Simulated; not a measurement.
Geometry optimisation of [FeCp(CO)2(N2)]+ (C₇H₅FeN₂O₂⁺).

```yaml
crystal:
  periodic: [false, false, false]
  atoms:
    - {symbol: Fe, position_ang: [-0.005180, -0.005760, -0.716380]}
    - {symbol: C, position_ang: [0.659350, -1.027090, 1.182800]}
    - {symbol: C, position_ang: [-0.758880, -0.980940, 1.225130]}
    - {symbol: C, position_ang: [-1.157100, 0.374600, 1.190850]}
    - {symbol: C, position_ang: [0.022860, 1.179170, 1.183430]}
    - {symbol: C, position_ang: [1.141070, 0.312510, 1.197400]}
    - {symbol: H, position_ang: [1.261740, -1.910730, 1.318040]}
    - {symbol: H, position_ang: [-1.414110, -1.829730, 1.341440]}
    - {symbol: H, position_ang: [-2.163010, 0.738690, 1.324250]}
    - {symbol: H, position_ang: [0.052960, 2.249240, 1.314120]}
    - {symbol: H, position_ang: [2.170300, 0.610250, 1.319470]}
    - {symbol: C, position_ang: [1.501630, 0.041110, -1.688100]}
    - {symbol: O, position_ang: [2.453200, 0.094240, -2.289300]}
    - {symbol: C, position_ang: [-0.721130, 1.321190, -1.690110]}
    - {symbol: O, position_ang: [-1.150980, 2.172130, -2.290480]}
    - {symbol: N, position_ang: [-0.712550, -1.257450, -1.677540]}
    - {symbol: N, position_ang: [-1.180180, -2.081450, -2.245020]}
basis:
  gaussian: {orbitals: def2-SVP}
total_charge: 1
hamiltonian: {xc: pbe, dispersion: d4}
scf: {lower_state_search: "off"}
output: {orbitals: {seedname: orbitals}}
relax: {f_tol: 0.03, max_steps: 70}
```

```sh
$ dft run in.yaml --threads 2 --pin off --events-out ev --progress --plain --max-ram 22528MiB --backend cuda --devices 0, --max-vram 18GiB
```

Output, abridged:

```
Functional definition: PBE
mean field -48759.94288277 eV, -1791.8948502655 hartree, gradient 2.6e-6 eV, S^2 0.000000; 0 other end points of the search recorded, 0 dependent functions left out
relax step   1: F+E_penalty+E_count = -48760.49856608 eV  Δ(F+E_penalty+E_count) = +0.000e0 eV  max|allowed force component| = 2.987e0 eV/Å  Δτ_max = 0.0000 Å  (40 SCF iters, accepted)
mean field -48760.43733466 eV, -1791.9130210374 hartree, gradient 1.9e-6 eV, S^2 0.000000; 0 other end points of the search recorded, 0 dependent functions left out
relax step   2: F+E_penalty+E_count = -48760.99983277 eV  Δ(F+E_penalty+E_count) = -5.013e-1 eV  max|allowed force component| = 2.121e0 eV/Å  Δτ_max = 0.1851 Å  (32 SCF iters, accepted)
mean field -48760.53930250 eV, -1791.9167682864 hartree, gradient 1.9e-6 eV, S^2 0.000000; 0 other end points of the search recorded, 0 dependent functions left out
relax step   3: F+E_penalty+E_count = -48761.10637207 eV  Δ(F+E_penalty+E_count) = -1.065e-1 eV  max|allowed force component| = 7.061e-1 eV/Å  Δτ_max = 0.0500 Å  (25 SCF iters, accepted)
mean field -48760.55514039 eV, -1791.9173503181 hartree, gradient 1.6e-6 eV, S^2 0.000000; 0 other end points of the search recorded, 0 dependent functions left out
relax step   4: F+E_penalty+E_count = -48761.11973040 eV  Δ(F+E_penalty+E_count) = -1.336e-2 eV  max|allowed force component| = 1.547e-1 eV/Å  Δτ_max = 0.0278 Å  (25 SCF iters, accepted)
mean field -48760.55638674 eV, -1791.9173961206 hartree, gradient 1.6e-6 eV, S^2 0.000000; 0 other end points of the search recorded, 0 dependent functions left out
relax step   5: F+E_penalty+E_count = -48761.12058370 eV  Δ(F+E_penalty+E_count) = -8.533e-4 eV  max|allowed force component| = 3.519e-2 eV/Å  Δτ_max = 0.0083 Å  (26 SCF iters, accepted)
mean field -48760.55671997 eV, -1791.9174083664 hartree, gradient 1.7e-6 eV, S^2 0.000000; 0 other end points of the search recorded, 0 dependent functions left out
relax step   6: F+E_penalty+E_count = -48761.12086786 eV  Δ(F+E_penalty+E_count) = -2.842e-4 eV  max|allowed force component| = 4.343e-2 eV/Å  Δτ_max = 0.0075 Å  (26 SCF iters, accepted)
mean field -48760.55697474 eV, -1791.9174177292 hartree, gradient 1.8e-6 eV, S^2 0.000000; 0 other end points of the search recorded, 0 dependent functions left out
relax step   7: F+E_penalty+E_count = -48761.12116824 eV  Δ(F+E_penalty+E_count) = -3.004e-4 eV  max|allowed force component| = 2.606e-2 eV/Å  Δτ_max = 0.0151 Å  (25 SCF iters, accepted)
Total energy: -48761.12122087 eV, -1791.9381533920 hartree
Atom 0 at     0.000944    -0.000887    -0.569913 Å, force    -0.018961    -0.026062    -0.001750 eV/Å
Atom 1 at     0.670960    -1.033770     1.153426 Å, force     0.004955     0.002899    -0.005169 eV/Å
Atom 2 at    -0.762673    -0.965096     1.173817 Å, force    -0.009821    -0.007660    -0.002845 eV/Å
Atom 3 at    -1.161818     0.404630     1.158912 Å, force     0.004760     0.010978    -0.004356 eV/Å
Atom 4 at     0.039579     1.207206     1.135822 Å, force     0.006996     0.002450     0.002920 eV/Å
Atom 5 at     1.163235     0.318213     1.144929 Å, force     0.001551     0.002470     0.006223 eV/Å
Atom 6 at     1.279013    -1.947194     1.166126 Å, force    -0.000735    -0.000125    -0.000723 eV/Å
Atom 7 at    -1.443748    -1.827252     1.158418 Å, force     0.002141     0.001731     0.000918 eV/Å
Atom 8 at    -2.193427     0.779401     1.172484 Å, force     0.000623     0.000613    -0.000274 eV/Å
Atom 9 at     0.088285     2.304182     1.135548 Å, force    -0.002113    -0.001537    -0.000444 eV/Å
Atom 10 at     2.218801     0.622137     1.145636 Å, force    -0.000543    -0.003128     0.000463 eV/Å
Atom 11 at     1.525973     0.049782    -1.512262 Å, force     0.014598     0.001917    -0.010052 eV/Å
Atom 12 at     2.519166     0.096880    -2.088778 Å, force    -0.009654     0.001162     0.007085 eV/Å
Atom 13 at    -0.753982     1.327466    -1.513635 Å, force    -0.011705     0.009629    -0.010832 eV/Å
Atom 14 at    -1.231971     2.200475    -2.088321 Å, force     0.005245    -0.008618     0.008241 eV/Å
Atom 15 at    -0.748055    -1.352483    -1.589990 Å, force     0.015812     0.020087     0.017292 eV/Å
Atom 16 at    -1.210293    -2.183712    -2.182217 Å, force    -0.003149    -0.006806    -0.006699 eV/Å
Dipole moment:    -0.036967    -0.061290     0.700139 e Å
Checks for a lower state left out: stability, starts, cluster_reference, orbital_swaps, neighbouring_geometries, increment
```

Run time 16 s (2 threads of AMD EPYC 7R13 on a shared host and a share (18 GiB) of an NVIDIA H100 80GB HBM3), peak host memory 0.9 GiB.
